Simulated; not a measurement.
Question: All-electron atom: No4+ in [Xe] 4f14 5d10 5f12 6p6 7s2 (not the ground configuration). All-electron calculation, Dirac Kohn-Sham, AM05, spin-unpolarised, spherical densities, point nucleus; open shells fill j = l - 1/2 first. Program: a radial shooting solver on a logarithmic mesh with Libxc functionals. Some entries of the table are withheld. Estimate them.

| orbital | occ. | eigenvalue (Ry) | r(max) (bohr) | <r> (bohr) |
|---|---|---|---|---|
| 1s1/2 | 2 | -11022.14 | 0.006599 | 0.01158 |
| 2s1/2 | 2 | -2147.907 | 0.04103 | 0.04773 |
| 2p1/2 | 2 | -2076.547 | 0.02830 | 0.03804 |
| 2p3/2 | 4 | -1599.376 | 0.03866 | 0.04975 |
| 3s1/2 | 2 | -562.4737 | 0.1168 | 0.1251 |
| 3p1/2 | 2 | -530.3437 | 0.1074 | 0.1169 |
| 3p3/2 | 4 | -417.4363 | 0.1277 | 0.1378 |
| 3d3/2 | 4 | -369.2848 | 0.09729 | 0.1180 |
| 3d5/2 | 6 | -347.9812 | 0.1025 | 0.1240 |
| 4s1/2 | 2 | -154.7012 | 0.2588 | 0.2697 |
| 4p1/2 | 2 | -139.8712 | 0.2540 | 0.2666 |
| 4p3/2 | 4 | -108.9262 | 0.2922 | 0.3062 |
| 4d3/2 | 4 | (1) | 0.2785 | (2) |
| 4d5/2 | 6 | (3) | 0.2889 | (4) |
| 4f5/2 | 6 | -50.87242 | 0.2399 | 0.2921 |
| 4f7/2 | 8 | -49.35006 | 0.2443 | 0.2974 |
| 5s1/2 | 2 | -39.37928 | 0.5238 | 0.5448 |
| 5p1/2 | 2 | -33.20292 | (5) | 0.5602 |
| 5p3/2 | 4 | -24.99396 | (6) | 0.6426 |
| 5d3/2 | 4 | (7) | 0.6414 | (8) |
| 5d5/2 | 6 | (9) | 0.6646 | (10) |
| 6p1/2 | 2 | -7.00662 | 1.154 | 1.262 |
| 6p3/2 | 4 | -5.48742 | 1.343 | 1.474 |
| 5f5/2 | 6 | -4.99223 | 0.7661 | 0.9359 |
| 5f7/2 | 6 | -4.79255 | 0.7813 | 0.9582 |
| 7s1/2 | 2 | -2.90480 | 2.361 | 2.513 |

Answer: 
(1) 4d3/2 eigenvalue (Ry): -86.22732
(2) 4d3/2 <r> (bohr): 0.2993
(3) 4d5/2 eigenvalue (Ry): -80.81311
(4) 4d5/2 <r> (bohr): 0.3104
(5) 5p1/2 r(max) (bohr): 0.5337
(6) 5p3/2 r(max) (bohr): 0.6091
(7) 5d3/2 eigenvalue (Ry): -16.12666
(8) 5d3/2 <r> (bohr): 0.6969
(9) 5d5/2 eigenvalue (Ry): -14.91633
(10) 5d5/2 <r> (bohr): 0.7241

The run behind this needed 0.24 s of wall time on one thread (processor not recorded).
